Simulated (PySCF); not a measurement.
Species: C6H8FNSi.
Z-matrix (Å and degrees, PBE0-D3(BJ)/def2-SVP geometry), rows numbered from 1:
```
C 
C   1  1.3381
Si  2  1.8620  1  122.67
N   3  1.7752  2  109.43  1    -3.60
C   4  1.3768  3  125.87  2   102.10
C   5  1.3762  4  109.50  3  -175.09
C   6  1.4178  5  105.68  4     0.00
F   7  1.3268  6  125.28  5  -179.68
C   7  1.3734  6  109.12  5     0.07
H   1  1.0956  2  121.93  3  -179.97
H   1  1.0963  2  121.63  3     0.29
H   2  1.0984  1  118.58  3  -179.93
H   3  1.4909  2  112.37  1   113.35
H   3  1.4917  2  111.10  1  -123.10
H   5  1.0885  4  120.75  3     5.07
H   6  1.0873  5  127.42  4  -179.44
H   9  1.0872  4  122.51  3    -5.19
```

NICS is the negative of the GIAO shielding at a point without a nucleus: at the ring centre (0) and 1 Å above and below it (1); zz is the component along the ring normal. Level: GIAO CAM-B3LYP/pcSseg-1 (PySCF, non-relativistic, gas phase) on the PBE0-D3(BJ)/def2-SVP geometry, one conformer.

Ring bond lengths (Å): N4–C5 1.377, C5–C6 1.376, C6–C7 1.418, C7–C9 1.373, C9–N4 1.384.

Q: Give the NICS values of each ring in ppm.

A: 
```tsv
ring	type	NICS(0)	NICS(1), two faces	NICS(1)zz, two faces	rms pucker (Å)	centre to ring atoms, mean (Å)
N4–C5–C6–C7–C9	5-membered ring with N; formal bonds all aromatic	-14.2	-9.9 / -10.3	-26.8 / -27.4	0.00	1.18
```

Q: What can be read from them?

A: 
- N4–C5–C6–C7–C9: mean NICS(1)zz -27.1 ppm, shielded. The ring is flat and has no four-coordinate atom; by the NICS criterion it is aromatic.

Q: How equal are the bonds by HOMA? HOMA takes Krygowski's 1993 parameters.

A: 
- N4–C5–C6–C7–C9: HOMA 0.86; the largest term is that of C9–N4, α(R − Ropt)² = 0.23. The geometric and the magnetic index point the same way.

Q: At the second NICS(1) probe listed for ring N4–C5–C6–C7–C9, 1 Å off the ring, how large is the induced field along the normal in 9.4 T applied along it?

A: NICSzz × B0 = -27.4 ppm × 9.4 T = -258 μT, against the applied field.

Q: What are the shieldings of the ring atoms and their hydrogens in the same run (means over atoms taken as equivalent)?

A: 
```csv
atoms,environment,σ isotropic (ppm),"principal values of the symmetric part, first atom (ppm)"
N4,pyrrole-type nitrogen,103.7,"14.5, 84.4, 212.3"
C5,aromatic CH next to a ring nitrogen,51.2,"-30.6, 53.0, 131.3"
C6,aromatic CH carbon,73.0,"1.5, 63.5, 154.1"
C7,aromatic C–F carbon,14.6,"-46.4, 23.3, 66.9"
C9,aromatic CH next to a ring nitrogen,68.2,"2.7, 65.1, 136.8"
H15,aromatic hydrogen,24.79,"21.2, 25.6, 27.5"
H16,aromatic hydrogen,25.07,"22.7, 25.6, 26.9"
H17,aromatic hydrogen,24.79,"21.6, 25.3, 27.5"
```

Q: How do the values depend on the level or the medium?

A: 
```
                  level  NICS(0), N4–C5–C6–C7–C9  mean NICS(1)zz, N4–C5–C6–C7–C9
CAM-B3LYP/pcSseg-1, gas                    -14.2                           -27.1
     PBE0/pcSseg-1, gas                    -14.5                           -27.3
```

The geometry is the same throughout.

Wall time of the runs with 17 atoms in the input: PBE0/pcSseg-1 NMR shielding, 33 s; CAM-B3LYP/pcSseg-1 NMR shielding, 42 s. They ran on one thread of Arm Neoverse V2. The times give a sense of scale, and aren't a controlled comparison. The hosts were shared, so the times are rough.
